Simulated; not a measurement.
A set of 12 reactions (group exchange), with CCSD(T)/CBS values in kJ/mol:

```tsv
reaction	ΔE
`[CH3][GeH2][C](=O)O` + `[SiH3]P` → `[CH3][GeH2][SiH2]P` + `O=CO`	-36.0
`[CH3][GaH][B]1CC1` + CH₄ → `CB1CC1` + `[CH3][GaH2]`	17.0
`C[CH2][Ga]([Cl])[Cl]` + `O=C(O)O[SiH3]` → `[SiH3][O][Ga]([Cl])[Cl]` + `CCC(=O)O`	-61.9
`CSC(C)C` + `OC1=CN1` → `CC1=C(O)N1` + `CC(C)S`	-31.2
`[CH3][Al]([OH])[SeH]` + CH₄ → `[CH3][Al]([CH3])[SeH]` + H₂O	139.7
`[CH3][GeH2][C](=O)O` + `SBS` → `CB(S)S` + `O=[C](O)[GeH3]`	-9.6
`CSB(O)Cl` + `C=COCO` → `C=COB(O)Cl` + `CSCO`	-67.2
`CCCBN` + `[AlH3]` → `CCC[BH][AlH2]` + NH₃	162.2
`O[SiH2]/N=C/F` + `C=N[SiH2]C` → `C=N[SiH2][SiH2]O` + `C/N=C\F`	139.5
`N=CBCCF` + `COC` → `COCBC=N` + `CCF`	-2.4
`CC(C)C(=O)CC(=O)c1ccccc1` + CH₄ → `CC(=O)CC(=O)C(C)C` + `c1ccccc1`	22.2
`FC[CH](Cl)[GeH3]` + `[OH][GeH2][GeH3]` → `[OH][GeH]([GeH3])[GeH3]` + `FCCCl`	-54.2
```

Computed with an electronic-structure code on PBE0-D4/def2-TZVP structures; ΔE is electronic, products minus reactants. CCSD(T)/CBS adds triple-zeta CCSD(T) − MP2 to the extrapolated MP2 energy (def2 sets, frozen cores). This one scheme is used for every species. Double bonds are as drawn, so ΔE can hold a change between cis and trans. DFT in def2-TZVPP. B3LYP here is the variant with VWN-RPA as its local correlation; programs differ in this. For Ga, Ge, Se outer-core shells are correlated without core-valence functions, which leaves a few kJ/mol of doubt a bond. Scalar relativity is left out up to krypton. One conformer a species, not always the lowest.

(1) Give the mean, mean absolute and largest difference (level minus CCSD(T)/CBS, kJ/mol) for: PBE-D4, r2SCAN-D4, PBE0-D4, B3LYP-D4, ωB97M-V, B2PLYP, PBE0, CCSD(T)/def2-TZVPP, HF/def2-QZVPP, MP2/def2-QZVPP, SCS-MP2/def2-QZVPP, HF/CBS(def2), MP2/CBS(def2), CCSD/CBS(def2). (An estimate is asked.)

The largest T1 diagnostic in the set is 0.016, for `O=CO` (customary mark 0.02).

CCSD(T)/CBS is a level of theory with its own doubt, and the functionals carry their triple-zeta basis error, so these figures describe this set and don't rank the functionals.

Answers

(1) Computed: 
```csv
level,mean,mean absolute,largest
PBE-D4,-2.3,7.0,-25.0
r2SCAN-D4,0.3,3.4,6.1
PBE0-D4,-2.6,5.9,-15.1
B3LYP-D4,-0.4,3.8,-6.9
ωB97M-V,0.6,3.4,-11.5
B2PLYP,0.5,4.0,9.5
PBE0,-3.1,5.8,-13.4
CCSD(T)/def2-TZVPP,0.6,2.2,-4.8
HF/def2-QZVPP,-2.2,11.1,-19.7
MP2/def2-QZVPP,2.5,3.7,12.6
SCS-MP2/def2-QZVPP,1.5,4.0,9.3
HF/CBS(def2),-2.2,11.2,-19.9
MP2/CBS(def2),2.3,2.9,12.7
CCSD/CBS(def2),-1.0,1.8,-5.8
```

Wall times of runs on species here (3 to 28 atoms): PBE-D4/def2-TZVPP single point (45 runs), 0.25 to 17 s each on 2 to 11 threads, plus one NVIDIA H100 GPU for 2 of the runs; r2SCAN-D4/def2-TZVPP single point (45 runs), 0.45 to 25 s each on 2 to 11 threads, plus one NVIDIA H100 GPU for 2 of the runs; MP2/def2-QZVPP single point (37 runs), 4.6 s to 1.9 min each on 2 to 11 threads, plus one NVIDIA H100 GPU for 4 of the runs; PBE0-D4/def2-TZVP vibrational analysis (31 runs), 0.8 s to 5.5 min each on 2 to 4 threads. They ran on various AMD EPYC, Arm Neoverse and Intel Xeon processors (where recorded). Some hosts and some GPUs were shared with other jobs. The program was a development build.
